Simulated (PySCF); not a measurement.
Species: C5H8N2OS.
SMILES: `CCc1nsnc1CO`

The closed-shell SCF was solved with PySCF and density fitting under several settings on one GFN2-xTB geometry (grid level 2 and gas phase unless stated).

| settings | basis functions | SCF cycles | E (Eh) | HOMO (eV) | LUMO (eV) | dipole (D) |
| --- | --- | --- | --- | --- | --- | --- |
| PBE0/pcSseg-1 | 200 | 15 | -777.6126 | -7.56 | -1.48 | 1.92 |
| PBE0/def2-SVPD | 254 | 15 | -777.3055 | -7.57 | -1.57 | 2.01 |
| LDA/IGLO-II, grid level 4 | 259 | 18 | -773.7937 | -6.29 | -2.50 | 1.77 |
| HF/6-31G*, energy threshold 1e-11 Eh | 146 | 15 | -775.2278 | -9.68 | 2.36 | 2.09 |

Estimate the row for these settings: wB97X/def2-SVPD, energy threshold 1e-07 Eh.

```json
{"settings": "wB97X/def2-SVPD, energy threshold 1e-07 Eh", "basis functions": "254", "SCF cycles": "10", "E (Eh)": "-777.7738", "HOMO (eV)": "-9.79", "LUMO (eV)": "0.48", "dipole (D)": "2.06"}
```

Over all rows, what range does the HOMO–LUMO gap span?

From 3.79 eV (LDA/IGLO-II, grid level 4) to 12.04 eV (HF/6-31G*, energy threshold 1e-11 Eh). The functional of the narrowest has no exact exchange, that of the widest 100 % exact exchange.

And the dipole moment?

From 1.77 D (LDA/IGLO-II, grid level 4) to 2.09 D (HF/6-31G*, energy threshold 1e-11 Eh); the largest is 1.18 times the smallest, and the median is 2.01 D.

Compare two rows with the functional PBE0: PBE0/pcSseg-1 and PBE0/def2-SVPD. Which energy is lower, and by how much?

PBE0/pcSseg-1 (200 functions) lies 0.3071 Eh or 193 kcal/mol below PBE0/def2-SVPD (254 functions). The smaller set gives the lower energy; the two sets aren't nested, so the variational bound doesn't order them by size.

Whole jobs, the steps after the SCF included, on an Intel Xeon Platinum 8488C with one thread, no GPU (shared host):

```tsv
settings	work after the SCF	wall time	peak memory
PBE0/pcSseg-1	shieldings, ring-centre shieldings, charges and field gradients, density and orbital grids written	51 s	0.88 GiB
PBE0/def2-SVPD	6 singlets by full TDDFT, 2 Tamm–Dancoff triplets, polarisability, density and orbital grids written	81 s	1.0 GiB
LDA/IGLO-II, grid level 4	shieldings, ring-centre shieldings, charges and field gradients	67 s	0.86 GiB
HF/6-31G*, energy threshold 1e-11 Eh	shieldings, ring-centre shieldings	11 s	0.75 GiB
wB97X/def2-SVPD, energy threshold 1e-07 Eh	1 singlet by TDA, 5 Tamm–Dancoff triplets, polarisability	64 s	1.2 GiB
```

Cycle counts include a coarse-grid stage where the run had one. All basis functions are spherical, in the Pople sets too.

Shape of the structure used: `[CH3:1][CH2:2][c:3]1[n:4][s:5][n:6][c:7]1[CH2:8][OH:9]`: C1–C2–C3–N4 95°, N6–C7–C8–O9 -19°, H–O9–C8–C7 29°.

One conformer stands for the species.
